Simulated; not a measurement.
Problem. The mean radii <r> (bohr) of the occupied orbitals of an atom or ion are listed with their occupations. Calculated with a radial shooting solver on a logarithmic mesh with Libxc functionals: Dirac Kohn-Sham, PBE, spin-unpolarised, spherical densities, point nucleus.

| orbital | occ. | <r> |
|---|---|---|
| 1s1/2 | 2 | 0.01432 |
| 2s1/2 | 2 | 0.05941 |
| 2p1/2 | 2 | 0.04832 |
| 2p3/2 | 4 | 0.05815 |
| 3s1/2 | 2 | 0.1545 |
| 3p1/2 | 2 | 0.1455 |
| 3p3/2 | 4 | 0.1632 |
| 3d3/2 | 4 | 0.1410 |
| 3d5/2 | 6 | 0.1463 |
| 4s1/2 | 2 | 0.3374 |
| 4p1/2 | 2 | 0.3365 |
| 4p3/2 | 4 | 0.3724 |
| 4d3/2 | 4 | 0.3710 |
| 4d5/2 | 6 | 0.3819 |
| 4f5/2 | 6 | 0.3761 |
| 4f7/2 | 8 | 0.3817 |
| 5s1/2 | 2 | 0.7147 |
| 5p1/2 | 2 | 0.7480 |
| 5p3/2 | 4 | 0.8280 |
| 5d3/2 | 4 | 0.9447 |
| 5d5/2 | 6 | 0.9742 |
| 6s1/2 | 2 | 1.596 |
| 6p1/2 | 2 | 1.790 |
| 6p3/2 | 4 | 2.008 |
| 7s1/2 | 1 | 3.708 |

Name the element and its charge. Open shells, if any, are shared by 2j + 1.

Solution. Z = 89, actinium, charge +2: Ac2+ in [Rn] 7s1. The 1s radius gives Z: for a bare nucleus <r> = (2 gamma + 1)/(2Z) with gamma = sqrt(1 - (Z/c)^2), 0.01416 bohr for Z = 89, and screening makes it slightly larger (0.01432 here). The occupations add up to 87, and the charge is Z minus that.

The run behind this needed 0.19 s of wall time on one thread (processor not recorded).
